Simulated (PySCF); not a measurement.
## Deuteron quadrupole couplings in `C=C=CB(OC)OC`

Species: C5H9BO2.
Structure used (PBE0-D3(BJ)/def2-SVP), in Å, numbered top down from 1:
```xyz
17
C5H9BO2 angstrom
C      3.3540   -0.5937    0.2807
C      2.0719   -0.8383    0.2418
C      0.7776   -1.0616    0.2062
B     -0.2699    0.1011    0.2629
O     -1.6174   -0.1137    0.2522
C     -2.1977   -1.3849    0.1821
O      0.1784    1.3784    0.3239
C     -0.6957    2.4722    0.4034
H      3.9261   -0.4252   -0.6372
H      3.8899   -0.5416    1.2338
H      0.4554   -2.1091    0.1379
H     -3.2903   -1.2707    0.2321
H     -1.9502   -1.8992   -0.7622
H     -1.8832   -2.0298    1.0204
H     -0.1846    3.3559   -0.0059
H     -0.9634    2.6840    1.4525
H     -1.6271    2.2994   -0.1581
```

Level: PBE0/pcSseg-1 (PySCF, non-relativistic); Q(2H) = 0.00286 b; rigid geometry, the same for H and D, with no vibrational averaging.

Task: Rank these positions by the coupling χzz of a deuteron there, largest first.
A. H15 (methyl hydrogen)
B. H17 (methyl hydrogen)
C. H10 (hydrogen on carbon)

Result: C (207 kHz), A (192 kHz), B (188 kHz).

Task: Tabulate Vzz, the asymmetry η and χzz = 234.96 MHz × Q × Vzz for every hydrogen position.

Result: 
```tsv
atom	bonded to	bond length (Å)	Vzz (au)	η	χzz (kHz)
H9	C1	1.095	0.3077	0.07	207
H10	C1	1.095	0.3077	0.07	207
H11	C3	1.098	0.3032	0.06	204
H12	C6	1.100	0.2858	0.07	192
H13	C6	1.103	0.2777	0.08	187
H14	C6	1.103	0.2776	0.08	187
H15	C8	1.100	0.2861	0.07	192
H16	C8	1.103	0.2802	0.08	188
H17	C8	1.101	0.2795	0.09	188
```

Task: How does χzz go with the bond length over the 9 C–H bonds?

Result: A straight-line fit has a slope of -23.9 kHz for each 0.01 Å, with a correlation coefficient of -0.95, over lengths from 1.095 to 1.103 Å. The longer bonds have the smaller couplings here.

Task: Give the 2H NMR doublet splittings at H13 for a magnetic field along the z, y and x axes of the gradient: 3χ/2, 3χ(1 + η)/4, 3χ(1 − η)/4.

Result: With |χ| = 186.6 kHz and η = 0.082: 280, 151 and 128 kHz, to first order and without motion.

Isolated species at its PBE0-D3(BJ)/def2-SVP geometry (one conformer only). With a basis this small, the couplings can be 20 % off.

These values come from a run that also computed NMR shieldings. Hardware: one thread of an Arm Neoverse N1, on a shared host. Cost: 57 s of wall time (with the writing of density and orbital grids), 1.0 GiB resident at most.
